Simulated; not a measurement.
Task: The table gives one normalised radial function P(r) = r R(r) of Cn in [Rn] 5f14 6d10 7s2 (r in bohr). Calculated with a radial shooting solver on a logarithmic mesh with Libxc functionals: scalar-relativistic Kohn-Sham, PW91, spin-unpolarised, spherical densities, finite nucleus; Fermi nuclear charge, rms radius 6.07 fm (estimated from 0.836 A^(1/3) + 0.57 fm).

r	P
0.0004473	0.0041
0.0005208	0.0051
0.0006111	0.0066
0.0007114	0.0083
0.0008349	0.0105
0.0009719	0.0132
0.001141	0.0169
0.001328	0.0212
0.001546	0.0266
0.001814	0.0337
0.002112	0.0422
0.002478	0.0533
0.002885	0.0665
0.003386	0.0835
0.003941	0.1034
0.004588	0.1274
0.005385	0.1578
0.006268	0.1921
0.007356	0.2340
0.008564	0.2793
0.01005	0.3320
0.0117	0.3848
0.01362	0.4373
0.01598	0.4869
0.01861	0.5218
0.02184	0.5357
0.02542	0.5165
0.02983	0.4504
0.03473	0.3351
0.04043	0.1659
0.04744	-0.0621
0.05523	-0.3033
0.06481	-0.5396
0.07546	-0.6920
0.08855	-0.7128
0.1031	-0.5570
0.12	-0.2273
0.1408	0.2451
0.1639	0.6902
0.1924	0.9846
0.224	0.9605
0.2628	0.5623
0.306	-0.0893
0.3562	-0.8178
0.418	-1.4239
0.4866	-1.6794
0.5711	-1.5802
0.6648	-1.2426
0.7802	-0.8078
0.9083	-0.4538
1.057	-0.2151
1.241	-0.0805
1.445	-0.0258
1.695	-0.0061
1.973	-0.0012
2.316	-0.0002
2.696	0.0000
3.139	0.0000
3.683	0.0000
4.288	0.0000
5.032	0.0000
5.858	0.0000
6.874	0.0000
8.003	0.0000

Which n and l does it have? It may be an empty orbital.

Result: n = 5, l = 1: the number of nodes gives n - l - 1 = 3, the rise at small r (about r^(l+1), flatter next to the nucleus through relativity) gives l, and the extent must fit the shell. The curve is that of 5p. 5p: eigenvalue -489.99 eV, 3 radial nodes at r = 0.0455, 0.130, 0.300 bohr, <r> = 0.525 bohr, 90 % of the charge inside 0.742 bohr.

The calculation behind this took 0.19 s (wall time) on one thread of Arm Neoverse V2. The host was shared, so the time is rough.
